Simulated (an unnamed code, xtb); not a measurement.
One start, two levels: Au2Cl2, start arrangement: linear.

```xyz
4

Au    -0.4203    -0.8909    -0.9377
Au     0.4203     0.8909     0.9377
Cl    -1.1558    -2.4499    -2.5787
Cl     1.1558     2.4499     2.5787
```
Charge 0, spin multiplicity 1.

With GFN2-xTB in xtb the first stationary point (saddle of order 4, 66i, 66i, 34i, 34i cm⁻¹; D∞h, probably held by the symmetry of the start) lies 2.03 kcal/mol below the start; after following the imaginary mode down by a further 8.71 kcal/mol, the network of the start is kept, and the end is a trans-bent chain Cl–Au–Au–Cl; point group C2h.

What does PBE0-D3(BJ)/def2-TZVP with def2 ECPs, restricted as run in the unnamed code give from the same start?

A different structure: the first stationary point (no bound minimum reached, the pieces drift apart) lies 10.2 kcal/mol below the start; it ends as separated AuCl + AuCl (closest contact Au1···Au2 9.9 Å); point group D∞h.
Bonds (Å): Au1–Cl3 2.225, Au2–Cl4 2.225; closest contact between the pieces: Au1···Au2 9.91. Spin–orbit coupling is left out, which matters for heavy atoms.
PBE0-D3(BJ): Another start of this set ends 37.3 kcal/mol lower at this level (planar, 4 bonds (1 Au with 2 neighbours, 1 Au with 3 neighbours, 1 Cl with 1 neighbour, 1 Cl with 2 neighbours); Cs).
PBE0-D3(BJ): Distances between the pieces and their soft modes are only loosely converged. Bonds are judged by distance (1.2 times the sum of covalent radii, 1.32 for bridging hydrogen, 1.5 where pieces are held stiffly; atoms across a flat four-ring of two O, N, S or halogen bridges, and doubly bridged s-block atoms, are not joined).
